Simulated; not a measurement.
`C[CH](C)[Zn][F]` + `O[SiH3]` → `[F][Zn][O][SiH3]` + `CCC` at 298.15 K and 1 bar (ligand exchange at a Zn–C bond).

Calculated with an electronic-structure code (gas phase, PBE0-D4/def2-TZVP geometries, no zero-point term in ΔE). CBS: MP2 limit from def2 TZ/QZ plus the TZ coupled-cluster correction, frozen cores. Scalar relativity is left out up to krypton. One conformer a species, not always the lowest.

```csv
species,CCSD(T)/CBS energy (Eh),H − E (kJ/mol),S (J/(mol·K))
`C[CH](C)[Zn][F]`,-1996.57851,270.6,352.1
`O[SiH3]`,-366.69042,113.6,257.8
`[F][Zn][O][SiH3]`,-2244.31866,101.0,349.5
`CCC`,-118.98051,285.9,268.4
```

H − E and S are ideal-gas, rigid-rotor, harmonic terms from PBE0-D4/def2-TZVP, for one conformer and one mirror image of each species. 1 Eh = 2625.50 kJ/mol, R = 8.31446 J/(mol·K).

By hand: ΔE, ΔH, ΔS and ΔG.

ΔE = (-2244.31866) + (-118.98051) − (-1996.57851) − (-366.69042) = -0.03024 Eh = -79.4 kJ/mol. Δ(H − E) = 101.0 + 285.9 − 270.6 − 113.6 = 2.7, so ΔH = -76.7 kJ/mol. ΔS = 349.5 + 268.4 − 352.1 − 257.8 = 8.0 J/(mol·K). ΔG = -76.7 − 298.15 × (8.0)/1000 = -79.1 kJ/mol.

By hand: the equilibrium constant, and the temperature at which ΔG would vanish if ΔH and ΔS stayed fixed.

log₁₀ K = −ΔG/(RT ln 10) = 13.9. ΔH and −TΔS have one sign here, so there is no such temperature.

The number of gas molecules stays the same, so ΔS is small and ΔH decides. A doubt of 5 kJ/mol in ΔE shifts log₁₀ K by 0.9 here. Other conformers and mirror images would add mixing entropy, several J/(mol·K) or more a flexible species. Modes under 60 cm⁻¹, often nearly free rotors, make the harmonic entropy too high. These are equilibria of isolated gas molecules and say nothing of rates. Largest T1 diagnostic: 0.017 (customary marks: 0.02 for closed shells, 0.045 for open ones).

ΔS is within the doubt of such terms, so its sign, and with it that verdict, could turn.

Wall-clock times of runs on species here (6 to 12 atoms): PBE0-D4/def2-TZVP relaxation (4 runs), 6 to 35 s each; PBE0-D4/def2-TZVP vibrational analysis (4 runs), 22 s to 2.6 min each. They ran on 2 to 8 threads of Arm Neoverse V1 (where recorded). Some hosts were shared, and the program was a development build.
